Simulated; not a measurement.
Results of a calculation; reference values are marked as such.
Species: neutral sulfur. Configuration: [Ne] 3s2 3p2 3d2 (not the ground configuration). Code: a radial shooting solver on a logarithmic mesh with Libxc functionals. Model: Dirac Kohn-Sham, exchange-only B88, spin-unpolarised, spherical densities, point nucleus; open shells fill j = l - 1/2 first.

X-ray form factor f0, the Fourier transform of the density (f0(0) = 16):

| sin(theta)/lambda (1/angstrom) | f0 (electrons) |
|---|---|
| 0.05 | 14.908 |
| 0.1 | 13.412 |
| 0.15 | 12.091 |
| 0.2 | 10.911 |
| 0.25 | 9.907 |
| 0.3 | 9.091 |
| 0.4 | 7.898 |
| 0.5 | 7.012 |
| 0.6 | 6.224 |
| 0.8 | 4.759 |
| 1 | 3.555 |
| 1.25 | 2.532 |
| 1.5 | 1.939 |
| 2 | 1.414 |

The calculation behind this needed 0.12 s of wall time on one thread (processor not recorded).
